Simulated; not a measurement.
Question: These are the eigenvalues of the occupied orbitals of an atom or ion with whole-number occupations (eV). Calculated with a radial shooting solver on a logarithmic mesh with Libxc functionals: scalar-relativistic Kohn-Sham, r2SCAN, spin-unpolarised, spherical densities, finite nucleus; meta-GGA in the generalised Kohn-Sham scheme; Fermi nuclear charge, rms radius of each element as measured or else 0.836 A^(1/3) + 0.57 fm.

orbital  eigenvalue
1s        -143228.3
2s        -28134.05
2p        -22713.32
3s        -7688.741
3p        -6207.860
3d        -5082.354
4s        -2430.437
4p        -1945.659
4d        -1513.756
4f        -1079.416
5s        -931.0112
5p        -769.1456
5d        -610.3216

Which element is it, and in what charge state? The configuration may be excited.

Answer: Z = 100, fermium, charge +22: Fm22+ in [Xe] 4f14 5d10. The list shows which subshells hold electrons but not how many an open one holds; the 1s level, -5263.5 hartree, gives Z - s = 102.6 by -(Z - s)^2/2, which with screening and relativity narrows Z to a few neighbours, and the depths of the outer levels then fix element, charge and occupations together.

The run behind this needed 0.12 s of wall time on one thread (processor not recorded).
